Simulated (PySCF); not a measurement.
**A survey of ²⁹Si NMR shifts**

Relativity neglected, no solvent model, single conformer, averaged over atoms made equivalent by symmetry, fast rotation or ring inversion. σ from GIAO-PBE0/pcSseg-1; structure optimised with GFN2-xTB; PySCF 2.14.0 with density-fitted response routines.

Shieldings were converted by a linear fit to measured shifts: ²⁹Si (scatter 8.9 ppm rms, 25.8 ppm with the 6 outliers that the fit left out vs TMS, solution or neat liquid). Occasional misses reach two or three times the rms, and more in compound classes unlike the fitted ones.

Task: Give the ²⁹Si shifts of `CC#C[SiH2]O[SiH2]S[SiH2]S`, `CC/C(=C/[SiH2]CF)CF`.

Result: 
| compound | environment | δ (ppm) |
| --- | --- | --- |
| [CH3:1][C:2]#[C:3][SiH2:4][O:5][SiH2:6][S:7][SiH2:8][SH:9] | Si6: silicon bonded to O, S, 2 H | -22.8 |
| [CH3:1][C:2]#[C:3][SiH2:4][O:5][SiH2:6][S:7][SiH2:8][SH:9] | Si8: silicon bonded to 2 S, 2 H | -25.2 |
| [CH3:1][C:2]#[C:3][SiH2:4][O:5][SiH2:6][S:7][SiH2:8][SH:9] | Si4: silicon bonded to C, O, 2 H | -48.7 |
| CC/C(=C/[SiH2]CF)CF | silicon bonded to 2 C, 2 H | -54.5 |

Task: Match the shifts 6.9, -21.5, -31.5, -49.2 ppm to `C=CC[Si@]1(C)C=CC=C1F`, `F[C@@H]1CC[C@H]1C1=CC=C[SiH2]1`, `C#C[Si@](F)(C#CC)C(C)C`, `CC(=O)[C@H](CCl)[Si](Cl)(Cl)Cl`.

Result: 6.9: CC(=O)[C@H](CCl)[Si](Cl)(Cl)Cl (silicon bonded to C, 3 Cl); -21.5: C=CC[Si@]1(C)C=CC=C1F (silicon bonded to 4 C, in a 5-membered ring); -31.5: C#C[Si@](F)(C#CC)C(C)C (silicon bonded to 3 C, F); -49.2: F[C@@H]1CC[C@H]1C1=CC=C[SiH2]1 (silicon bonded to 2 C, 2 H, in a 5-membered ring).

Cost: 6 timed runs behind this (PBE0/pcSseg-1 NMR shielding; inputs of 16 to 21 atoms) took 40 s to 1.9 min of wall time each (median 91 s), on one thread of various Arm Neoverse processors. The hosts were shared, so the times are rough.
